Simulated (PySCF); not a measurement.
Gas-phase reaction: 2 GeH3 + C4H10 (isobutane) + C4H8 (1-butene) ⇌ 2 Ge(CH3)4

Computed with PySCF (xtb for GFN2) and rigid-rotor harmonic-oscillator thermochemistry at 1 bar. † marks an energy on the PBE0/def2-TZVP geometry and frequencies; other levels use their own. 6-31G* has spherical d functions here. Open shells (unrestricted): GeH3 (multiplicity 2); the rest are closed-shell singlets. GFN2 has no spin-polarisation term. B3LYP is the form with VWN-RPA correlation. Ge: all electrons, no relativistic terms. GeH3: computed as isolated molecules; such fragments, hydroxides, amides, oligomers or adducts are transient or little studied in the gas.

```json
[
 {"level": "B3LYP/6-31G*", "ΔH°(298 K), kJ": "-442"},
 {"level": "BLYP/def2-TZVP†", "ΔH°(298 K), kJ": "-457"},
 {"level": "GFN2-xTB", "ΔH°(298 K), kJ": "?"},
 {"level": "HF/6-31G*", "ΔH°(298 K), kJ": "-362"},
 {"level": "HF/def2-TZVP†", "ΔH°(298 K), kJ": "-389"},
 {"level": "M06-2X/def2-TZVP†", "ΔH°(298 K), kJ": "?"},
 {"level": "PBE/def2-SVP", "ΔH°(298 K), kJ": "-469"},
 {"level": "PBE0/def2-SVP†", "ΔH°(298 K), kJ": "-486"},
 {"level": "PBE0/def2-TZVP", "ΔH°(298 K), kJ": "?"},
 {"level": "r2SCAN/def2-TZVP†", "ΔH°(298 K), kJ": "?"},
 {"level": "ωB97X-V/def2-TZVP†", "ΔH°(298 K), kJ": "-543"}
]
```

### Question
Some entries are withheld; supply them.

### Answer

- GFN2-xTB, ΔH°(298 K), kJ: -254
- M06-2X/def2-TZVP†, ΔH°(298 K), kJ: -536
- PBE0/def2-TZVP, ΔH°(298 K), kJ: -514
- r2SCAN/def2-TZVP†, ΔH°(298 K), kJ: -518
